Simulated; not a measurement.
A CCSD(T) single point on C$_{2}$H$_{8}$BNO$_{2}$ (`COB(N)OC`).

```yaml
crystal:
  periodic: [false, false, false]
  atoms:
    - {symbol: C, position_ang: [-1.955996, 0.499190, -0.251694]}
    - {symbol: O, position_ang: [-0.637988, 0.491102, 0.229287]}
    - {symbol: B, position_ang: [0.285494, -0.397302, -0.264512]}
    - {symbol: N, position_ang: [-0.009401, -1.346264, -1.267194]}
    - {symbol: O, position_ang: [1.557817, -0.365985, 0.237757]}
    - {symbol: C, position_ang: [1.900930, 0.562017, 1.239906]}
    - {symbol: H, position_ang: [-2.506114, 1.278319, 0.277422]}
    - {symbol: H, position_ang: [-2.457337, -0.459054, -0.071510]}
    - {symbol: H, position_ang: [-1.992797, 0.720315, -1.324924]}
    - {symbol: H, position_ang: [0.693629, -1.978926, -1.602079]}
    - {symbol: H, position_ang: [-0.906258, -1.451863, -1.700762]}
    - {symbol: H, position_ang: [1.763173, 1.592104, 0.897931]}
    - {symbol: H, position_ang: [1.299698, 0.419118, 2.142715]}
    - {symbol: H, position_ang: [2.952350, 0.408032, 1.486256]}
basis:
  gaussian: {orbitals: def2-SVP}
correlation: {method: ccsd_t}
```

```sh
$ dft run in.yaml --threads 8 --pin off --events-out ev --progress --plain --max-ram 18278MiB
```

Output of the program, abridged:

```
Functional definition: HF
1247 factors; integrals over basis functions are off by at most 1.5e-3 eV
mean field evaluation 1: about -8408.3833 eV, gradient 4.3e1 eV
mean field evaluation 2: about -8408.5441 eV, gradient 4.3e1 eV
mean field evaluation 4: about -8412.5003 eV, gradient 3.9e0 eV
mean field evaluation 8: about -8412.5465 eV, gradient 2.2e-1 eV
mean field -8412.54666046 eV, -309.1553875432 hartree, gradient 8.5e-7 eV, S^2 0.000000; 0 other end points of the search recorded, 0 dependent functions left out
6 core orbitals not correlated: weight in the atoms' cores, before any rotation towards them, 1.000 or more for the frozen orbitals, at most 0.000 for the correlated occupied ones
reference -8412.54666046 eV, -309.1553875432 hartree; 18, 18 occupied and 100, 100 virtual orbitals, 1247 factors
second order -24.46620063 eV of doubles, -0.00000000 eV of singles
cycle   1  -25.21940917 eV  change   -7.5e-1 eV  update   1.0e-1
cycle   2  -25.81128136 eV  change   -5.9e-1 eV  update   2.9e-2
cycle   3  -25.95259273 eV  change   -1.4e-1 eV  update   1.5e-2
cycle   4  -25.94703257 eV  change    5.6e-3 eV  update   3.2e-3
cycle   5  -25.94605236 eV  change    9.8e-4 eV  update   1.2e-3
cycle   6  -25.94625685 eV  change   -2.0e-4 eV  update   3.3e-4
cycle   7  -25.94602702 eV  change    2.3e-4 eV  update   9.7e-5
cycle   8  -25.94596543 eV  change    6.2e-5 eV  update   2.8e-5
cycle   9  -25.94596143 eV  change    4.0e-6 eV  update   8.9e-6
perturbative correction -0.66474346 eV, -0.0244288715 hartree
Total energy: -8439.15736536 eV, -310.1333129105 hartree
```

Hardware: 8 threads of an Arm Neoverse V1 on a shared host. Wall time 8 s, peak host memory 0.86 GiB.

Correlation energy per correlated electron: -0.739 eV. T1 diagnostic: 0.0113.
